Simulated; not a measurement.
Species: Md+. Configuration: [Rn] 5f13 7s0.5 7p0.5 (fractional occupations, a model configuration). Method: scalar-relativistic Kohn-Sham, LDA (Slater exchange, Perdew-Wang correlation), spin-polarised, spherical densities, finite nucleus; open shells are filled with parallel spins first (spin-orbit coupling, left out, can overturn this in heavy ions); Fermi nuclear charge, rms radius 5.89 fm (estimated from 0.836 A^(1/3) + 0.57 fm); computed with a radial shooting solver on a logarithmic mesh with Libxc functionals.

Local quantities along the radius. ELF = 1/(1 + alpha^2) is the electron localisation function; alpha = (tau - tau_W)/tau_unif compares the Pauli kinetic energy density with that of the uniform gas (summed over spins). tau is taken from the large components.

```
   r/bohr * ELF (the largest magnitude, 1, reaches the edge; | marks zero)
0.0005871 |                                                      *
 0.000815 |                                                      *
 0.001131 |                                                      *
 0.001571 |                                                      *
  0.00218 |                                                      *
 0.003027 |                                                      *
 0.004202 |                                                      *
  0.00588 |                                                    *
 0.008162 |                                               *
  0.01133 |                               *
  0.01573 |                  *
  0.02183 |                        *
  0.03031 |                                      *
  0.04208 |                                     *
  0.05888 |                    *
  0.08174 |                          *
   0.1135 |                                     *
   0.1575 |                    *
   0.2187 |                            *
   0.3035 |                                     *
   0.4214 |                *
   0.5896 |                                *
   0.8185 |                             *
    1.136 |                        *
    1.577 |                           *
     2.19 |              *
     3.04 |   *
     4.22 |          *
    5.905 |          *
    8.197 | *
    11.38 *
```

On this mesh the ELF has minima near r = 0.016, 0.069, 0.19, 0.42, 1.1, 3.0 bohr, which separate the shells, and maxima near 0.036 (0.75), 0.11 (0.70), 0.26 (0.69), 0.69 (0.63), 1.6 (0.51), 5.0 (0.26).

Run time: the calculation behind this took 0.33 s on one thread (processor not recorded).
